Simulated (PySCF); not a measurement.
F6In2, singlet, geometry from GFN2-xTB (such geometries of metal compounds can be far from the true shape) (all electrons, no relativity). Base run: PBE/STO-3G in PySCF.

The PySCF input:
```python
from pyscf import gto, scf, dft

mol = gto.M(
    atom='''
In    1.740992   -0.014580   -0.010754
In   -1.740992    0.014580    0.010754
F     0.011009    1.318108   -0.004677
F     2.571538    0.704504    1.597160
F     2.539455   -0.747304   -1.628729
F    -0.011009   -1.318108    0.004677
F    -2.551486   -0.693206    1.633841
F    -2.559506    0.736007   -1.602272
''',
    basis='sto-3g',
    charge=0,
    spin=0,
    verbose=3,
)

mf = dft.RKS(mol)
mf.xc = 'pbe'
mf.kernel()
mf.analyze()
```

The base run was repeated with changes; each row names its change, and settings that it needs were set with it.

| change | basis functions | E (Eh) | HOMO (eV) | HOMO-LUMO gap (eV) |
|---|---|---|---|---|
| base | 84 | -11958.47078 | -1.90 | 3.72 |
| basis = ANO-RCC-VDZP; relativity = spin-free X2C | 170 | -12360.50011 | -9.42 | 4.27 |
| basis = ANO-RCC-VDZP; relativity = spin-free X2C; nucleus = Gaussian (with nucmod='G') | 170 | -12360.20756 | -9.42 | 4.27 |
| basis = x2c-SVPall; relativity = spin-free X2C; nucleus = Gaussian (with nucmod='G') | 156 | -12358.51111 | -8.87 | 4.20 |
| basis = jorge-DZP-DKH; relativity = spin-free X2C; nucleus = Gaussian (with nucmod='G') | 186 | -12350.24466 | -8.97 | 3.75 |
| basis = x2c-SVPall; relativity = spin-free X2C | 156 | -12358.73171 | -8.87 | 4.20 |
| basis = x2c-SVPall; relativity = none | 156 | -11846.52530 | -8.64 | 5.23 |
| basis = ANO-RCC-VDZP; relativity = none | 170 | -11779.75295 | -9.30 | 5.17 |
| basis = jorge-DZP-DKH; relativity = none | 186 | -11962.24861 | -8.89 | 4.25 |
| basis = jorge-DZP-DKH; relativity = spin-free X2C | 186 | -12350.49466 | -8.97 | 3.75 |

Total energies compare only within one method and basis.

Basis sets contracted for a relativistic Hamiltonian are a mismatch without it, so the rows without relativity aren't non-relativistic limits. No row has spin-orbit coupling; sets with core potentials leave out the core electrons.
